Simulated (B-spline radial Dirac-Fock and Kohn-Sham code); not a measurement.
Model: multi-electron Dirac-Fock with separately optimised hole states, Breit and Lamb-shift corrections added in first order. Program: an atomic code on a B-spline grid. Correlation energy is missing from these numbers.

Q: An atom or ion in its tabulated ground configuration has these computed binding energies (the last is its least bound level). Which is it?

```
level  binding energy (eV)
    K             168717.5
   L1              36781.7
   L2              35755.5
   M1              12560.3
   M2              12099.0
   M3              10151.0
 N4,5               4588.3
```

A: Sg⁶⁵⁺: Z = 106 with 41 electrons, [Kr] 4d5. The hydrogen-like estimate √(E/Ry) = 111.4 for the K level lies 5.4 above Z (screening lowers it, relativity raises it); the outermost level, at 4588.3 eV, points to the charge.

Q: An atom or ion in its tabulated ground configuration has these computed binding energies (the last is its least bound level). Which is it?

| level | binding energy (eV) |
| --- | --- |
| 2s | 26117.6 |
| 2p3/2 | 20003.7 |
| 3s | 6868.0 |
| 3p3/2 | 5225.6 |
| 4p3/2 | 1395.7 |
| 5d5/2 | 221.4 |
| 5f | 91.48 |

A: Cf⁶⁺: Z = 98 with 92 electrons, [Rn] 5f6.

Q: An atom or ion in its tabulated ground configuration has these computed binding energies (the last is its least bound level). Which is it?

```tsv
level	binding energy (eV)
1s	120679.5
2s	26699.1
2p1/2	25922.0
2p3/2	22100.5
3p1/2	9696.7
3p3/2	8730.9
3d	8167.9
```

A: U⁶⁸⁺: Z = 92 with 24 electrons, [Ar] 3d6. The hydrogen-like estimate √(E/Ry) = 94.2 for the K level lies 2.2 above Z (screening lowers it, relativity raises it); the outermost level, at 8167.9 eV, points to the charge.

Q: An atom or ion in its tabulated ground configuration has these computed binding energies (the last is its least bound level). Which is it?

```
level  binding energy (eV)
   1s             119482.8
   2s              27707.9
2p1/2              26979.1
   3s              11037.1
   3p              10115.4
```

A: Pa⁷⁵⁺: Z = 91 with 16 electrons, [Ne] 3s2 3p4. The hydrogen-like estimate √(E/Ry) = 93.7 for the K level lies 2.7 above Z (screening lowers it, relativity raises it); the outermost level, at 10115.4 eV, points to the charge.
